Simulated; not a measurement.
Consider the cleavage of the B–Si bond: `B[SiH2]B(C)[SiH3]` + `CC(O)[SeH]` → `B[Se]C(C)O` + `CB([SiH3])[SiH3]`.

Computed with an electronic-structure code on PBE0-D4/def2-TZVP structures; ΔE is electronic, products minus reactants. CCSD(T)/CBS is the MP2 limit (def2-TZVPP, def2-QZVPP) plus CCSD(T) − MP2 in def2-TZVPP, frozen cores. DFT in def2-TZVPP. For Se outer-core shells are correlated without core-valence functions, which leaves a few kJ/mol of doubt a bond. Scalar relativity is left out up to krypton. One conformer a species, not always the lowest.

Q: Is it downhill or uphill in electronic energy at CCSD(T)/CBS, and by how much? (Estimate.)

A: Computed: Downhill: ΔE = -126.5 kJ/mol.

Q: What do these levels give: PBE-D4, PBE0-D4, PBE, MP2/def2-TZVPP, SCS-MP2/def2-TZVPP, CCSD(T)/def2-TZVPP? (Best estimate.)

A: The calculation gave: PBE-D4 -124.4, PBE0-D4 -123.9, PBE -125.1, MP2/def2-TZVPP -134.9, SCS-MP2/def2-TZVPP -130.9, CCSD(T)/def2-TZVPP -126.5 kJ/mol.

Largest T1 diagnostic among the species: 0.015.

In def2-TZVPP, CCSD(T) changes the Hartree–Fock value by −4.6 kJ/mol (the triples alone add −2.6 kJ/mol) and MP2 changes it by −13.0 kJ/mol.

Wall times of runs on species here: CCSD(T)/def2-TZVPP single point (4 runs), 6 s to 5.7 min each. They ran on 2 to 4 threads of various AMD EPYC and Arm Neoverse processors, plus one NVIDIA H100 GPU for one of the runs. Shared hosts and GPUs; development build.
